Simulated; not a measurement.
Reactions of `[SiH3][CH2][SbH2]`.

Calculated with an electronic-structure code (gas phase, PBE0-D4/def2-TZVP geometries, no zero-point term in ΔE). CCSD(T)/CBS adds triple-zeta CCSD(T) − MP2 to the extrapolated MP2 energy (def2 sets, frozen cores). This one scheme is used for every species. DFT in def2-TZVPP. def2 core potentials past Kr. For Ga, Ge, Mg, Sb, Sn, Te outer-core shells are correlated without core-valence functions, which leaves a few kJ/mol of doubt a bond. Scalar relativity is left out up to krypton. Each species was taken in one conformer, which may not be the lowest.

```json
{"reaction": "`[SiH3][CH2][SbH2]` + `CC(S)BO` → `C[CH](S)[SbH2]` + `OBC[SiH3]`", "ωB97X-V (eV)": "-0.04", "ωB97M-V (eV)": "-0.03", "CCSD(T)/CBS(def2) (eV)": "-0.04"}
{"reaction": "`[SiH3][CH2][SbH2]` + CH₃OH → `CO[CH2][SbH2]` + SiH₄", "ωB97X-V (eV)": "0.88", "ωB97M-V (eV)": "0.93", "CCSD(T)/CBS(def2) (eV)": "0.98"}
{"reaction": "`[SiH3][CH2][SbH2]` + `O[SiH](S)[GeH3]` → `O[SiH]([SiH3])[GeH3]` + `S[CH2][SbH2]`", "ωB97X-V (eV)": "1.31", "ωB97M-V (eV)": "1.40", "CCSD(T)/CBS(def2) (eV)": "1.36"}
{"reaction": "`[SiH3][CH2][SbH2]` + `C=CCN` → `C=CCN[SiH3]` + `[CH3][SbH2]`", "ωB97X-V (eV)": "-0.50", "ωB97M-V (eV)": "-0.49", "CCSD(T)/CBS(def2) (eV)": "-0.46"}
{"reaction": "`[SiH3][CH2][SbH2]` + `[OH][Mg][Cl]` → `[SiH3][O][Mg][Cl]` + `[CH3][SbH2]`", "ωB97X-V (eV)": "-1.18", "ωB97M-V (eV)": "-1.17", "CCSD(T)/CBS(def2) (eV)": "-1.19"}
{"reaction": "`[SiH3][CH2][SbH2]` + `CCO` → `CCO[SiH3]` + `[CH3][SbH2]`", "ωB97X-V (eV)": "-0.88", "ωB97M-V (eV)": "-0.87", "CCSD(T)/CBS(def2) (eV)": "-0.85"}
{"reaction": "`[SiH3][CH2][SbH2]` + H₂Te → `[SbH2][TeH]` + `C[SiH3]`", "ωB97X-V (eV)": "-1.01", "ωB97M-V (eV)": "-1.02", "CCSD(T)/CBS(def2) (eV)": "-1.02"}
{"reaction": "`[SiH3][CH2][SbH2]` + `C=C=N` → `C=C=[N][SbH2]` + `C[SiH3]`", "ωB97X-V (eV)": "-0.28", "ωB97M-V (eV)": "-0.25", "CCSD(T)/CBS(def2) (eV)": "-0.22"}
{"reaction": "`[SiH3][CH2][SbH2]` + `[OH][GaH][SH]` → `[OH][SbH2]` + `[SiH3][CH2][GaH][SH]`", "ωB97X-V (eV)": "0.47", "ωB97M-V (eV)": "0.48", "CCSD(T)/CBS(def2) (eV)": "0.48"}
{"reaction": "`[SiH3][CH2][SbH2]` + `SC[O][SnH3]` → `S[CH2][SbH2]` + `[SiH3]C[O][SnH3]`", "ωB97X-V (eV)": "0.56", "ωB97M-V (eV)": "0.58", "CCSD(T)/CBS(def2) (eV)": "0.57"}
```

Largest T1 diagnostic: 0.015, for `C=C=[N][SbH2]`.

Wall-clock times of runs on species here (3 to 14 atoms): PBE0-D4/def2-TZVPP single point (27 runs), 0.25 to 5.5 s each; B97M-V/def2-TZVPP single point (19 runs), 0.9 to 18 s each; wB97X-V/def2-TZVPP single point (27 runs), 0.75 to 16 s each; PBE0-D4/def2-TZVP relaxation (27 runs), 1.4 s to 2.3 min each; PBE0-D4/def2-TZVP vibrational analysis (19 runs), 1.5 s to 4.2 min each; CCSD(T)/def2-TZVPP single point (27 runs), 0.75 s to 5.4 min each. They ran on 2 to 4 threads of various Arm Neoverse and Intel Xeon processors (where recorded). Some hosts were shared with other jobs. The program was a development build.
